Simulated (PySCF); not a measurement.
One molecule, one basis, several functionals.

Compound: C2H7BF2Si.
Z-matrix (Å and degrees, PBE0-D3(BJ)/def2-SVP geometry), rows numbered from 1:
```
C 
Si  1  1.8765
C   2  1.8984  1  110.09
B   3  1.5452  2  109.77  1   -59.68
F   4  1.3237  3  122.53  2   -93.00
F   4  1.3258  3  121.56  2    83.86
H   1  1.1005  2  111.12  3   177.78
H   1  1.1011  2  110.73  3   -62.12
H   1  1.1009  2  110.88  3    57.39
H   2  1.4959  1  110.74  3   120.36
H   2  1.4964  1  110.22  3  -120.01
H   3  1.1017  2  106.56  1    60.38
H   3  1.1003  2  108.22  1   178.16
```

PySCF, pcSseg-1 basis, density fitting, gas phase, PBE0-D3(BJ)/def2-SVP geometry. One functional is left out:

```json
{"functional": "B97-D", "exact exchange (%)": "0", "HOMO energy (eV)": "-7.83", "LUMO energy (eV)": "-0.69", "dipole moment (D)": "1.587"}
{"functional": "BLYP", "exact exchange (%)": "0", "HOMO energy (eV)": "-7.70", "LUMO energy (eV)": "-0.72", "dipole moment (D)": "1.562"}
{"functional": "BP86", "exact exchange (%)": "0", "HOMO energy (eV)": "-7.93", "LUMO energy (eV)": "-0.92", "dipole moment (D)": "1.575"}
{"functional": "LDA", "exact exchange (%)": "0", "HOMO energy (eV)": "-7.90", "LUMO energy (eV)": "-1.15", "dipole moment (D)": "1.665"}
{"functional": "OPBE", "exact exchange (%)": "0", "HOMO energy (eV)": "-7.80", "LUMO energy (eV)": "-0.66", "dipole moment (D)": "1.544"}
{"functional": "PBE", "exact exchange (%)": "0", "HOMO energy (eV)": "-7.82", "LUMO energy (eV)": "-0.86", "dipole moment (D)": "1.569"}
{"functional": "B3LYP", "exact exchange (%)": "20", "HOMO energy (eV)": "-8.97", "LUMO energy (eV)": "-0.13", "dipole moment (D)": "1.666"}
{"functional": "B97-2", "exact exchange (%)": "21", "HOMO energy (eV)": "-8.96", "LUMO energy (eV)": "0.11", "dipole moment (D)": "1.680"}
{"functional": "PBE0", "exact exchange (%)": "25", "HOMO energy (eV)": "-9.21", "LUMO energy (eV)": "0.11", "dipole moment (D)": "1.688"}
{"functional": "BHandHLYP", "exact exchange (%)": "50", "HOMO energy (eV)": "-10.45", "LUMO energy (eV)": "1.11", "dipole moment (D)": "1.781"}
```

Task: Predict the row of mPW1PW91 (25 % exact exchange) by straight lines through the other rows, and check it.

Result: 
| property | line | computed | computed − line | PBE0 (25 %), for comparison |
| --- | --- | --- | --- | --- |
| HOMO energy (eV) | -9.17 | -9.25 | -0.08 | -9.21 |
| LUMO energy (eV) | 0.14 | 0.10 | -0.04 | 0.11 |
| dipole moment (D) | 1.686 | 1.699 | +0.013 | 1.688 |

Task: Which of these properties follows the share of exact exchange most closely, and which least?

Result: Most closely the HOMO energy, least the dipole moment; the correlations over the tabulated rows are HOMO energy -0.997, LUMO energy 0.976, dipole moment 0.908. The HOMO energy moves by -0.532 eV for every 10 %. Functionals with the same share still differ in their other parts: at 0 % BLYP and BP86 differ by 0.23 eV in it.

Cost: 11 timed runs behind this (inputs of 13 atoms) took 12 to 18 s of wall time each (median 16 s), on one thread of Arm Neoverse V1. Of these: BHandHLYP/pcSseg-1 NMR shielding, 12 s; B97-2/pcSseg-1 NMR shielding, 12 s; B3LYP/pcSseg-1 NMR shielding, 12 s; BLYP/pcSseg-1 NMR shielding, 18 s; OPBE/pcSseg-1 NMR shielding, 18 s; BP86/pcSseg-1 NMR shielding, 18 s. This isn't a like-for-like benchmark. The hosts were shared with other jobs.
